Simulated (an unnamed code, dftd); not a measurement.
Species: C2H3BO2, charge 0, singlet. C2H3BO2 (SMILES C#CB(O)O).
B3LYP-D3(BJ)/def2-TZVP minimum from the unnamed code:
```xyz
8

B     -0.4556    -0.1895     0.0342
C      0.9646     0.4011    -0.0724
C      2.0745     0.8627    -0.1558
H      3.0543     1.2701    -0.2293
O     -0.7964    -1.0525     1.0296
H     -0.0733    -1.2415     1.6337
O     -1.4289     0.1271    -0.8625
H     -1.1354     0.7389    -1.5430
```

Quantity: enthalpy of formation at 298 K (by atomisation, with harmonic B3LYP-D3(BJ) thermal terms and the atoms' measured values of the G2/97 table; no spin-orbit terms), in kcal/mol. UHF or UKS for unpaired electrons; spin-orbit terms are left out. Cores are frozen in correlated methods. Rows without X2C or -DK are non-relativistic. CBS(X,Y): correlation extrapolated as X^-3, Hartree-Fock from the larger set. A bracket is a step between two methods taken in the basis named. The functionals are non-relativistic, so their misses hold any scalar relativity. Double hybrids freeze cores in their MP2 part. 'core' is core correlation in cc-pwCVTZ, 'X2C' scalar relativity in cc-pVTZ-DK, both at CCSD(T). For partners of very few electrons the exact lower level stands in for a higher one.

```
level                                                                            program  enthalpy of formation at 298 K (kcal/mol)  difference against the last row
------------------------------------------------------------------------  --------------  -----------------------------------------  -------------------------------
r2SCANh/def2-TZVPD                                                               unnamed                                      -98.9                             10.0
B2PLYP-D4/def2-TZVPD                                                     unnamed + dftd4                                     -100.2                              8.7
B2GP-PLYP-D4/def2-TZVPD                                                  unnamed + dftd4                                      -97.2                             11.7
CCSD/cc-pVQZ                                                                     unnamed                                      -76.6                             32.3
CCSDT(Q)/cc-pVDZ                                                                 unnamed                                      -30.9                             78.0
CCSD(T)/CBS(cc-pVTZ,cc-pVQZ) + [CCSDT(Q) - CCSD(T)]/cc-pVDZ + core + X2C         unnamed                                     -108.9                              0.0
```
